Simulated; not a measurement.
Consider the substitution at a C–C bond: `C=C(C)C(C)=O` + `[SiH3][SeH]` → `C[Se][SiH3]` + `C=C(C)C=O`.

Computed with an electronic-structure code on PBE0-D4/def2-TZVP structures; ΔE is electronic, products minus reactants. CCSD(T)/CBS adds triple-zeta CCSD(T) − MP2 to the extrapolated MP2 energy (def2 sets, frozen cores). DFT in def2-TZVPP. B3LYP here is the variant with VWN-RPA as its local correlation; programs differ in this. For Se outer-core shells are correlated without core-valence functions, which leaves a few kJ/mol of doubt a bond. Scalar relativity is left out up to krypton. Each species was taken in one conformer, which may not be the lowest.

```csv
level,ΔE (kJ/mol),difference from CCSD(T)/CBS
PBE0-D4,27.4,-0.1
B3LYP-D4,24.1,-3.4
ωB97X-V,29.6,2.1
ωB97M-V,29.5,2.0
PBE0,26.7,-0.8
HF/def2-TZVPP,27.7,0.2
SCS-MP2/def2-TZVPP,23.0,-4.5
HF/def2-QZVPP,27.7,0.2
MP2/CBS(def2),24.7,-2.8
CCSD/CBS(def2),28.3,0.8
CCSD(T)/CBS,27.5,0
```

Largest T1 diagnostic among the species: 0.014.

From PBE to PBE0 (25 % exact exchange), in def2-TZVPP and without D4, ΔE moves by +3.8 kJ/mol.

CCSD(T)/CBS has its own doubt, a few kJ/mol and more with outer-core shells, so smaller differences from it don't rank the levels.

Wall times of runs on species here (6 to 14 atoms): PBE0-D4/def2-TZVPP single point (4 runs), 1.4 to 7 s each; CCSD(T)/def2-TZVPP single point (4 runs), 10 s to 19 min each. They ran on 2 to 4 threads of Arm Neoverse V1 (where recorded). Some hosts were shared with other jobs. The program was a development build.
